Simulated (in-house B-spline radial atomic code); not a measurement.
## Ga: [Ar] 3d10 4s2 4p1

Level of theory: non-relativistic BHandHLYP, spin-polarised, spherical fractional occupations, point nucleus; calculated with a radial B-spline atomic code at the basis-set limit.

Effective charges: Z_r = [3n² - l(l+1)]/(2<r>) from the radius, Z_e = n√(-2ε) from the energy, and Slater's rules. Values are occupation-weighted means over spin.

| shell | electrons | ε (eV) | <r> (bohr) | Z_r | Z_e | Slater |
| --- | --- | --- | --- | --- | --- | --- |
| 1s | 2 | -10202 | 0.04942 | 30.35 | 27.38 | 30.70 |
| 2s | 2 | -1272.2 | 0.2211 | 27.14 | 19.34 | 26.85 |
| 2p | 6 | -1125 | 0.1921 | 26.02 | 18.19 | 26.85 |
| 3s | 2 | -159.21 | 0.6614 | 20.41 | 10.26 | 19.75 |
| 3p | 6 | -110.45 | 0.6841 | 18.27 | 8.55 | 19.75 |
| 3d | 10 | -26.758 | 0.7958 | 13.19 | 4.21 | 9.85 |
| 4s | 2 | -10.743 | 2.411 | 9.95 | 3.55 | 5.00 |
| 4p | 1 | -2.3927 | 3.633 | 6.33 | 1.68 | 5.00 |

The least bound orbital is 4p up at -2.393 eV, and it is also the most diffuse (<r> = 3.633 bohr).

The density falls to 0.001 bohr⁻³ at 4.49 bohr; Σ<r²> = 42.498 bohr² gives, by the non-relativistic formula and without the paramagnetism of open shells, a Langevin diamagnetic susceptibility of -33.66×10⁻⁶ cm³/mol.

Caution: exact exchange at fractional occupations of open shells leaves self-interaction of up to several eV.

Timing: the run behind this needed 0.36 s of wall time on one thread (processor not recorded).
